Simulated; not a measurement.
Reaction (silylene formation by 1,1-elimination): `CC[SiH](O)O` → ethane + `O[Si]O`

Calculated with an electronic-structure code (gas phase, PBE0-D4/def2-TZVP geometries, no zero-point term in ΔE). CBS: MP2 limit from def2 TZ/QZ plus the TZ coupled-cluster correction, frozen cores. This one scheme is used for every species. DFT in def2-TZVPP. B3LYP here is the variant with VWN-RPA as its local correlation; programs differ in this. HSE06 is defined as in plane-wave codes. One conformer a species, not always the lowest.

`CC[SiH](O)O`:

```xyz
13

C     0.153    1.617    0.798
C     0.376    0.727   -0.424
Si    0.079   -1.079   -0.097
O     0.379   -2.023   -1.412
O    -1.490   -1.178    0.398
H    -0.874    1.539    1.158
H     0.811    1.331    1.623
H     0.351    2.667    0.571
H     1.399    0.835   -0.800
H    -0.283    1.038   -1.244
H     0.987   -1.634    0.939
H    -0.087   -1.813   -2.222
H    -1.802   -2.028    0.711
```

`CC`:

```xyz
8

C    -0.390    0.443    0.478
C     0.390   -0.443   -0.478
H    -0.815    1.308   -0.036
H    -1.215   -0.102    0.943
H     0.248    0.819    1.282
H     0.815   -1.308    0.036
H     1.215    0.102   -0.943
H    -0.248   -0.819   -1.282
```

`O[Si]O`:

Cartesian coordinates in Å:
```
O -0.531 -1.286 0.504
Si -0.391 0.311 0.857
O 0.431 0.817 -0.497
H -0.152 -1.593 -0.327
H 0.643 1.752 -0.537
```

```json
{"level": "revPBE-D4", "ΔE (kJ/mol)": "118.3", "difference from CCSD(T)/CBS": "-12.1"}
{"level": "r2SCANh-D4", "ΔE (kJ/mol)": "142.9", "difference from CCSD(T)/CBS": "12.5"}
{"level": "HSE06-D4", "ΔE (kJ/mol)": "135.1", "difference from CCSD(T)/CBS": "4.7"}
{"level": "BHLYP-D4", "ΔE (kJ/mol)": "136.2", "difference from CCSD(T)/CBS": "5.8"}
{"level": "ωB97M-V", "ΔE (kJ/mol)": "121.1", "difference from CCSD(T)/CBS": "-9.3"}
{"level": "PBE-QIDH", "ΔE (kJ/mol)": "143.4", "difference from CCSD(T)/CBS": "13.0"}
{"level": "PBE", "ΔE (kJ/mol)": "108.8", "difference from CCSD(T)/CBS": "-21.6"}
{"level": "BLYP", "ΔE (kJ/mol)": "82.4", "difference from CCSD(T)/CBS": "-48.0"}
{"level": "r2SCAN", "ΔE (kJ/mol)": "136.9", "difference from CCSD(T)/CBS": "6.5"}
{"level": "PBE0", "ΔE (kJ/mol)": "126.6", "difference from CCSD(T)/CBS": "-3.8"}
{"level": "B3LYP", "ΔE (kJ/mol)": "102.9", "difference from CCSD(T)/CBS": "-27.5"}
{"level": "CCSD(T)/def2-SVP", "ΔE (kJ/mol)": "113.8", "difference from CCSD(T)/CBS": "-16.6"}
{"level": "HF/def2-TZVPP", "ΔE (kJ/mol)": "122.4", "difference from CCSD(T)/CBS": "-8.0"}
{"level": "MP2/def2-TZVPP", "ΔE (kJ/mol)": "138.8", "difference from CCSD(T)/CBS": "8.4"}
{"level": "MP2/def2-QZVPP", "ΔE (kJ/mol)": "141.2", "difference from CCSD(T)/CBS": "10.8"}
{"level": "CCSD/CBS(def2)", "ΔE (kJ/mol)": "129.9", "difference from CCSD(T)/CBS": "-0.5"}
{"level": "CCSD(T)/CBS", "ΔE (kJ/mol)": "130.4", "difference from CCSD(T)/CBS": "0"}
```

Largest T1 diagnostic among the species: 0.015.

Leaving LDA and LC-ωPBE aside and taking each functional with its dispersion term where it has one, the values, not all of them listed here, spread over 44.0 kJ/mol, from BLYP-D4 to r2SCAN0-D4. LDA lies +33.6 kJ/mol from PBE without D4. From BLYP to BHLYP (50 % exact exchange), in def2-TZVPP and without D4, ΔE moves by +41.1 kJ/mol.

CCSD(T)/CBS has its own doubt, a few kJ/mol and more with outer-core shells, so smaller differences from it don't rank the levels.

Wall-clock times of runs on species here (5 to 13 atoms): CCSD(T)/def2-SVP single point (3 runs), 0.4 to 7.5 s each on 2 to 4 threads; PBE0-D4/def2-TZVPP single point (3 runs), 0.6 to 3.6 s each on 2 to 4 threads; r2SCAN0-D4/def2-TZVPP single point (3 runs), 0.95 to 6.5 s each on 2 to 4 threads; HSE06-D4/def2-TZVPP single point (2 runs), 0.75 to 4.6 s each on 2 to 4 threads; CCSD(T)/def2-TZVPP single point (3 runs), 3.7 s to 5 min each on 2 to 4 threads; CCSD(T)/def2-QZVPP single point (2 runs), 2.1 to 4.8 min each on 2 threads. The processor wasn't recorded. The program was a development build.
